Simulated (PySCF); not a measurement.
Here is a job for PySCF.
```python
from pyscf import gto, scf, dft

mol = gto.M(
    atom='''
O    -0.26239492    1.20792016   -0.01400583
C    -0.41467571    0.01679901    0.00061495
N     0.43485650   -0.99377497    0.01109142
H     0.09501155   -1.93993374    0.02313653
H     1.44820656   -0.86779678    0.00758046
''',
    basis='cc-pvdz',
    spin=1,
    verbose=4,
    max_memory=1800,
)

mf = dft.UKS(mol)
mf.xc = 'r2scan'
mf = mf.density_fit(auxbasis='def2-universal-jkfit')
mf.kernel()
```

Task: Estimate the Mulliken (on the basis functions themselves) charges in atom order that PySCF with DF-R2SCAN/cc-pVDZ returns for this input.

Result: O1 -0.19, C2 0.05, N3 -0.10, H4 0.14, H5 0.11

Task: What is the computed dipole moment (DF-R2SCAN/cc-pVDZ)?

Result: 3.74 D

Task: Predict the HOMO energy from DF-R2SCAN/cc-pVDZ.

Result: -4.50 eV

Task: What is the computed number of basis functions (DF-R2SCAN/cc-pVDZ)?

Result: 52

These values belong to the state on which the SCF converged, which isn't shown to be the lowest.
